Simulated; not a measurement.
Nudged elastic band run: TiB9N9

The input (input.yaml):

```yaml
crystal:
  lattice:
    - [7.53, 0.0, 0.0]
    - [-3.765, 6.521171, 0.0]
    - [0.0, 0.0, 12.0]
  atoms:
    - { symbol: B, position: [-0.00143308, -0.00642898, 0.08637832] }
    - { symbol: "N", position: [0.21940332, 0.10396842, 0.08142565] }
    - { symbol: B, position: [-0.00362735, 0.32675256, 0.087119] }
    - { symbol: "N", position: [0.21796013, 0.43656648, 0.086104] }
    - { symbol: B, position: [-0.00360846, 0.65813318, 0.08723331] }
    - { symbol: "N", position: [0.21796952, 0.7699476, 0.086283] }
    - { symbol: B, position: [0.32931184, -0.00736456, 0.08271202] }
    - { symbol: "N", position: [0.55054946, 0.10397144, 0.08141225] }
    - { symbol: B, position: [0.32929244, 0.32520949, 0.0825425] }
    - { symbol: "N", position: [0.55052745, 0.43506276, 0.08114894] }
    - { symbol: B, position: [0.32774164, 0.65813742, 0.08719673] }
    - { symbol: "N", position: [0.55138829, 0.76994535, 0.08745241] }
    - { symbol: B, position: [0.66098593, -0.00642913, 0.08637491] }
    - { symbol: "N", position: [0.88457899, 0.10317085, 0.08744359] }
    - { symbol: B, position: [0.66190646, 0.32520841, 0.08255115] }
    - { symbol: "N", position: [0.88459724, 0.43656563, 0.086132] }
    - { symbol: B, position: [0.66093271, 0.6558803, 0.08613629] }
    - { symbol: "N", position: [0.88454877, 0.76994385, 0.08749871] }
    - { symbol: Ti, position: [0.77255058, 0.87937502, 0.25435462], spin: 1.88 }
magnetization:
  spin_polarized: true
basis:
  ecutwfc: 420.0
kpoints:
  mp_grid: { grid: [2, 2, 1] }
hamiltonian:
  xc: pbe
scf:
  occupations: { method: gaussian, width: 0.05 }
  lower_state_search: "off"
neb:
  images: 7
  f_tol: 0.03
  initial_path: linear
  max_iterations: 25
  optimiser: fire
  final_atoms:
    - { symbol: B, position: [0.00414076, 0.00753717, 0.08197238] }
    - { symbol: "N", position: [0.22538011, 0.11742688, 0.08072881] }
    - { symbol: B, position: [0.00257933, 0.34046375, 0.0865105] }
    - { symbol: "N", position: [0.22620806, 0.45227806, 0.08680008] }
    - { symbol: B, position: [0.00414159, 0.67494984, 0.08193681] }
    - { symbol: "N", position: [0.22538018, 0.78629924, 0.08067424] }
    - { symbol: B, position: [0.33672974, 0.00753717, 0.08197238] }
    - { symbol: "N", position: [0.55942048, 0.11888322, 0.08552215] }
    - { symbol: B, position: [0.33579531, 0.33825729, 0.08564787] }
    - { symbol: "N", position: [0.55940333, 0.45227806, 0.08680008] }
    - { symbol: B, position: [0.33578881, 0.67588124, 0.08561488] }
    - { symbol: "N", position: [0.55940003, 0.78546672, 0.08680859] }
    - { symbol: B, position: [0.67121765, 0.00910196, 0.0865269] }
    - { symbol: "N", position: [0.89279607, 0.11888322, 0.08552215] }
    - { symbol: B, position: [0.67121775, 0.34046375, 0.0865105] }
    - { symbol: "N", position: [0.89279619, 0.45225905, 0.08548422] }
    - { symbol: B, position: [0.67342577, 0.67588124, 0.08561488] }
    - { symbol: "N", position: [0.89425239, 0.78629924, 0.08067424] }
    - { symbol: Ti, position: [0.44844514, 0.56355695, 0.25367826] }
  order_check: true
```

Launched with:

```bash
$ dft run input.yaml --threads 2 --pin off --max-ram 5120MiB --backend cpu --events-out ev --progress --plain --runs-dir out
```

Output, in part (warnings, iteration lines):

```
NEB end point (image 0): max|allowed force component| = 6.819e-3 eV/Å (the criterion of neb.relax_end_points is 1.000e-2)
NEB end point (image 8): max|allowed force component| = 1.676e-3 eV/Å (the criterion of neb.relax_end_points is 1.000e-2)
NEB iter   1: max|band force component| = 2.407e0 eV/Å  barrier→ = 0.4992 eV  barrier← = 0.4993 eV  Δτ_max = 0.0347 Å  (160 SCF iters)
NEB iter   2: max|band force component| = 1.681e0 eV/Å  barrier→ = 0.3831 eV  barrier← = 0.3831 eV  Δτ_max = 0.0591 Å  (66 SCF iters)
NEB iter   3: max|band force component| = 7.896e-1 eV/Å  barrier→ = 0.2863 eV  barrier← = 0.2863 eV  Δτ_max = 0.0682 Å  (74 SCF iters)
NEB iter   4: max|band force component| = 2.965e-1 eV/Å  barrier→ = 0.2479 eV  barrier← = 0.2479 eV  CI = image 4  Δτ_max = 0.0054 Å  (74 SCF iters)
NEB iter   5: max|band force component| = 2.327e-1 eV/Å  barrier→ = 0.2390 eV  barrier← = 0.2391 eV  CI = image 4  Δτ_max = 0.0087 Å  (52 SCF iters)
NEB iter   6: max|band force component| = 1.912e-1 eV/Å  barrier→ = 0.2344 eV  barrier← = 0.2344 eV  CI = image 4  Δτ_max = 0.0008 Å  (58 SCF iters)
NEB iter   7: max|band force component| = 1.874e-1 eV/Å  barrier→ = 0.2334 eV  barrier← = 0.2334 eV  CI = image 4  Δτ_max = 0.0015 Å  (40 SCF iters)
NEB iter   8: max|band force component| = 1.802e-1 eV/Å  barrier→ = 0.2318 eV  barrier← = 0.2319 eV  CI = image 4  Δτ_max = 0.0023 Å  (45 SCF iters)
[... lines left out ...]
NEB iter  25: max|band force component| = 6.797e-2 eV/Å  barrier→ = 0.2052 eV  barrier← = 0.2052 eV  CI = image 4  Δτ_max = 0.0013 Å  (40 SCF iters)
Error: NEB band did not converge after 25 iterations: max|band force component| = 6.80e-2 eV/Å (threshold 3.0e-2); raise `neb.max_iterations` in a new run, which can start from the last band evaluated (`neb.initial_path`, with `crystal.atoms` and `neb.final_atoms` set to its first and last images), …
```

The run ended unconverged. The band didn't meet its force threshold, so its energies are provisional: the largest band force was still 0.07 eV/Å, and over the last iterations the top stayed at 0.21 eV. Limits of this set-up: coarse k mesh, slab without dipole correction.

Final band (atoms are numbered from 1 in the order of the input):

```json
{"image": "0", "path coordinate (Å)": "0.00", "energy (eV)": "0.000", "B1–Ti19 (Å)": "2.50", "B13–Ti19 (Å)": "2.50", "N14–Ti19 (Å)": "2.48"}
{"image": "1", "path coordinate (Å)": "0.32", "energy (eV)": "0.037", "B1–Ti19 (Å)": "2.68", "B13–Ti19 (Å)": "2.55", "N14–Ti19 (Å)": "2.70"}
{"image": "2", "path coordinate (Å)": "0.64", "energy (eV)": "0.117", "B1–Ti19 (Å)": "2.96", "B13–Ti19 (Å)": "2.65", "N14–Ti19 (Å)": "2.96"}
{"image": "3", "path coordinate (Å)": "0.96", "energy (eV)": "0.181", "B1–Ti19 (Å)": "3.25", "B13–Ti19 (Å)": "2.79", "N14–Ti19 (Å)": "3.23"}
{"image": "4", "path coordinate (Å)": "1.28", "energy (eV)": "0.205", "B1–Ti19 (Å)": "3.52", "B13–Ti19 (Å)": "2.94", "N14–Ti19 (Å)": "3.48"}
{"image": "5", "path coordinate (Å)": "1.60", "energy (eV)": "0.181", "B1–Ti19 (Å)": "3.74", "B13–Ti19 (Å)": "3.07", "N14–Ti19 (Å)": "3.69"}
{"image": "6", "path coordinate (Å)": "1.93", "energy (eV)": "0.116", "B1–Ti19 (Å)": "3.92", "B13–Ti19 (Å)": "3.21", "N14–Ti19 (Å)": "3.89"}
{"image": "7", "path coordinate (Å)": "2.25", "energy (eV)": "0.035", "B1–Ti19 (Å)": "4.11", "B13–Ti19 (Å)": "3.35", "N14–Ti19 (Å)": "4.09"}
{"image": "8", "path coordinate (Å)": "2.57", "energy (eV)": "0.000", "B1–Ti19 (Å)": "4.35", "B13–Ti19 (Å)": "3.53", "N14–Ti19 (Å)": "4.33"}
```

The run took 24 min on 2 threads of AMD EPYC 7B13 (Zen 3), on a shared host, peak memory 2.3 GiB.
